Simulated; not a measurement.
Values are calculated unless marked as measured or tabulated.
Problem. Po LXI, configuration [Ar] 3d6. Code: a radial shooting solver on a logarithmic mesh with Libxc functionals. Model: non-relativistic Kohn-Sham, TPSS, spin-polarised, spherical densities, point nucleus; open shells are filled with parallel spins first (spin-orbit coupling, left out, can overturn this in heavy ions); meta-GGA in the generalised Kohn-Sham scheme; relativity is left out, which matters for an element this heavy. Some entries of the table are withheld. Estimate them.

| orbital | occ. | eigenvalue (eV) | r(max) (bohr) | <r> (bohr) |
|---|---|---|---|---|
| 1s up | 1 | -87135.16 | 0.01196 | 0.01801 |
| 1s down | 1 | -87135.16 | 0.01196 | 0.01801 |
| 2s up | 1 | -18007.18 | 0.06470 | 0.07528 |
| 2s down | 1 | -17983.75 | 0.06466 | 0.07522 |
| 2p up | 3 | -17521.70 | 0.05015 | 0.06356 |
| 2p down | 3 | -17504.61 | 0.05010 | 0.06350 |
| 3s up | 1 | -6932.068 | 0.1717 | 0.1815 |
| 3s down | 1 | -6910.416 | 0.1719 | 0.1818 |
| 3p up | 3 | (1) | 0.1608 | (2) |
| 3p down | 3 | (3) | 0.1610 | (4) |
| 3d up | 5 | -6360.779 | 0.1249 | 0.1483 |
| 3d down | 1 | -6327.658 | 0.1251 | 0.1486 |
| 4s up | 0 | -3629.152 | (5) | 0.3411 |
| 4s down | 0 | -3621.697 | (6) | 0.3417 |
| 4p up | 0 | -3535.255 | 0.3362 | 0.3343 |
| 4p down | 0 | -3527.009 | 0.3369 | 0.3349 |

Solution. 
(1) 3p up eigenvalue (eV): -6721.966
(2) 3p up <r> (bohr): 0.1717
(3) 3p down eigenvalue (eV): -6697.355
(4) 3p down <r> (bohr): 0.1721
(5) 4s up r(max) (bohr): 0.3434
(6) 4s down r(max) (bohr): 0.3440

The run behind this took 0.09 s of wall time on one thread (processor not recorded).
